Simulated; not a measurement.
Problem. These are the eigenvalues of the occupied orbitals of an atom or ion with whole-number occupations (hartree). Calculated with a radial shooting solver on a logarithmic mesh with Libxc functionals: scalar-relativistic Kohn-Sham, PBE, spin-unpolarised, spherical densities, finite nucleus; Fermi nuclear charge, rms radius of each element as measured or else 0.836 A^(1/3) + 0.57 fm.

1s: -5510.120
2s: -1073.541
2p: -854.6458
3s: -279.5557
3p: -220.1712
3d: -176.6733
4s: -75.19249
4p: -55.88198
4d: -39.30212
4f: -22.75198
5s: -17.34243
5p: -11.11435
5d: -5.38674
6s: -2.33906
6p: -0.94231
5f: -0.21409
7s: -0.15122

Which element is it, and in what charge state? The configuration may be excited.

Solution. Z = 102, nobelium, charge 0: No in [Rn] 5f14 7s2. The list shows which subshells hold electrons but not how many an open one holds; the 1s level, -5510.1 hartree, gives Z - s = 105.0 by -(Z - s)^2/2, which with screening and relativity narrows Z to a few neighbours, and the depths of the outer levels then fix element, charge and occupations together.

Cost: the calculation behind this took 0.25 s on one thread (processor not recorded).
